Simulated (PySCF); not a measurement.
The same groups moved round the core (silole methyl). Gas-phase values, no solvent. Strings in code marks are SMILES.

Method: PBE0-D3(BJ)/def2-TZVP in PySCF. All candidates: neutral, multiplicity 1. Excitations are Tamm–Dancoff values on a coarser integration grid. The basis has no diffuse functions, so Rydberg states are missing or too high.

- dipole moment: 0.69 D
- LUMO: -1.37 eV
- brightest of the four lowest singlets (TDA): 4.54 eV

Problem. Identify which member has these values.
(A) `C[SiH]1C=CC=C1`
(B) `CC1=CC=C[SiH2]1`
(C) `CC1=C[SiH2]C=C1`

Solution. B, `CC1=CC=C[SiH2]1`. The others give `CC1=C[SiH2]C=C1`: 1.21 D, -1.35 eV, 4.69 eV; `C[SiH]1C=CC=C1`: 0.62 D, -1.42 eV, 6.28 eV
